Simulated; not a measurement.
Reactions of Cl3ISn, SMILES `[Cl][Sn]([Cl])([Cl])[I]`.

Program: an electronic-structure code. Geometries: PBE0-D4/def2-TZVP. ΔE: electronic, gas phase. CCSD(T)/CBS is the MP2 limit (def2-TZVPP, def2-QZVPP) plus CCSD(T) − MP2 in def2-TZVPP, frozen cores. This one scheme is used for every species, atoms too. No spin–orbit coupling; open shells (•) take unrestricted orbitals. Spin–orbit coupling would lower the free atoms: a little for Cl; strongly for I, Sn. def2 core potentials past Kr. For I, Sn outer-core shells are correlated without core-valence functions, so the limit isn't a true one: a few kJ/mol of doubt a bond, and 10 to 20 or more in all where bonds break to atoms. One conformer a species, not always the lowest.

| reaction | CCSD(T)/CBS(def2) (kJ/mol) |
| --- | --- |
| `[Cl][Sn]([Cl])([Cl])[I]` + HCl → `[Cl][Sn]([Cl])([Cl])[Cl]` + HI | 32 |
| `[Cl][Sn]([Cl])([Cl])[I]` + SiH₄ → `[SiH3][Sn]([Cl])([Cl])[Cl]` + HI | ? |
| `[Cl][Sn]([Cl])([Cl])[I]` + H–F → `[F][Sn]([Cl])([Cl])[Cl]` + HI | 71 |
| `[Cl][Sn]([Cl])([Cl])[I]` + H₂S → `[SH][Sn]([Cl])([Cl])[Cl]` + HI | 47 |
| `[Cl][Sn]([Cl])([Cl])[I]` → I• + `[Cl][Sn]([Cl])[Cl]`• | 290 |
| `[Cl][Sn]([Cl])([Cl])[I]` → 3 Cl• + I• + Sn• | ? |
| `[Cl][Sn]([Cl])([Cl])[I]` + HI → `[Cl][Sn]([Cl])([I])[I]` + HCl | ? |
| `[Cl][Sn]([Cl])([Cl])[I]` + `CC(C)(C)N` → `CC(C)(C)[NH][Sn]([Cl])([Cl])[Cl]` + HI | 88 |
| `[Cl][Sn]([Cl])([Cl])[I]` → `ClI` + `[Cl][Sn][Cl]` | 226 |
| `[Cl][Sn]([Cl])([Cl])[I]` + NH₃ → `[NH2][Sn]([Cl])([Cl])[Cl]` + HI | 104 |

Fill in the missing values. (Best estimate.)

The program gave: `[Cl][Sn]([Cl])([Cl])[I]` + SiH₄ → `[SiH3][Sn]([Cl])([Cl])[Cl]` + HI: +64.0 kJ/mol; `[Cl][Sn]([Cl])([Cl])[I]` → 3 Cl• + I• + Sn•: +1264.0 kJ/mol; `[Cl][Sn]([Cl])([Cl])[I]` + HI → `[Cl][Sn]([Cl])([I])[I]` + HCl: -31.5 kJ/mol.

Largest T1 diagnostic: 0.015, for `[Cl][Sn]([Cl])[Cl]`•.

Wall-clock times of runs on species here (2 to 19 atoms): PBE0-D4/def2-TZVPP single point (18 runs), 0.15 to 10 s each on 2 to 8 threads, plus one NVIDIA H100 GPU for one of the runs; PBE0-D4/def2-TZVP vibrational analysis (16 runs), 1.2 s to 8.9 min each on 2 to 8 threads. They ran on various AMD EPYC, Arm Neoverse and Intel Xeon processors (where recorded). Some hosts and some GPUs were shared with other jobs. The program was a development build.
